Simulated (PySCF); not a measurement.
C5H6Se.
Cartesian coordinates in Å at the GFN2-xTB level; atoms count from 1:
```xyz
12
C5H6Se angstrom
C     -1.912    0.407    0.132
C     -1.006   -0.669   -0.467
C      0.382   -0.406   -0.182
C      1.543   -0.166    0.070
C      2.851    0.150    0.383
Se     3.336    1.549    1.360
H     -1.786    0.450    1.211
H     -1.667    1.382   -0.281
H     -2.954    0.185   -0.089
H     -1.139   -0.714   -1.553
H     -1.264   -1.652   -0.060
H      3.617   -0.516   -0.006
```

The closed-shell SCF was solved with PySCF and density fitting under several settings on one GFN2-xTB geometry (grid level 2 and gas phase unless stated).

```
      settings  basis functions  SCF cycles      E (Eh)  HOMO (eV)  LUMO (eV)  dipole (D)
 PBE0/pcSseg-1              156          13  -2594.8045      -6.16      -2.90        3.35
PBE0/def2-SVPD              189          12  -2594.6614      -6.20      -2.97        3.53
```

Question: Estimate the rows for these settings: (1) OPBE/def2-SVPD, IEF-PCM benzene, start guess vsap; (2) OLYP/def2-SVP, energy threshold 1e-11 Eh, damping 0.1 at the start, DIIS from the seventh cycle.

Answer: 
```csv
settings,basis functions,SCF cycles,E (Eh),HOMO (eV),LUMO (eV),dipole (D)
"OPBE/def2-SVPD, IEF-PCM benzene, start guess vsap",189,16,-2595.8089,-5.16,-3.67,4.31
"OLYP/def2-SVP, energy threshold 1e-11 Eh, damping 0.1 at the start, DIIS from the seventh cycle",132,26,-2595.7877,-4.63,-3.29,3.23
```

Question: Over all rows, what range does the HOMO–LUMO gap span?

Answer: From 1.34 eV (OLYP/def2-SVP, energy threshold 1e-11 Eh, damping 0.1 at the start, DIIS from the seventh cycle) to 3.26 eV (PBE0/pcSseg-1). The functional of the narrowest has no exact exchange, that of the widest 25 % exact exchange.

Question: And the dipole moment?

Answer: From 3.23 D (OLYP/def2-SVP, energy threshold 1e-11 Eh, damping 0.1 at the start, DIIS from the seventh cycle) to 4.31 D (OPBE/def2-SVPD, IEF-PCM benzene, start guess vsap); the largest is 1.33 times the smallest, and the median is 3.44 D.

Question: Compare two rows with the functional PBE0: PBE0/pcSseg-1 and PBE0/def2-SVPD. Which energy is lower, and by how much?

Answer: PBE0/pcSseg-1 (156 functions) lies 0.1431 Eh or 90 kcal/mol below PBE0/def2-SVPD (189 functions). The smaller set gives the lower energy; the two sets aren't nested, so the variational bound doesn't order them by size.

Whole jobs, the steps after the SCF included, on Arm Neoverse N1, one thread, no GPU, shared host:

```json
{"settings": "PBE0/pcSseg-1", "work after the SCF": "shieldings, charges and field gradients", "wall time": "29 s", "peak memory": "0.75 GiB"}
{"settings": "PBE0/def2-SVPD", "work after the SCF": "6 singlets by full TDDFT, 2 Tamm–Dancoff triplets, polarisability", "wall time": "36 s", "peak memory": "0.76 GiB"}
{"settings": "OPBE/def2-SVPD, IEF-PCM benzene, start guess vsap", "work after the SCF": "1 singlet by TDA, 2 Tamm–Dancoff triplets, polarisability", "wall time": "31 s", "peak memory": "0.83 GiB"}
{"settings": "OLYP/def2-SVP, energy threshold 1e-11 Eh, damping 0.1 at the start, DIIS from the seventh cycle", "work after the SCF": "spin–spin couplings from 11 perturbed nuclei, spin–dipole term left out", "wall time": "38 s", "peak memory": "0.49 GiB"}
```

Cycle counts include a coarse-grid stage where the run had one. The species at its GFN2-xTB geometry.
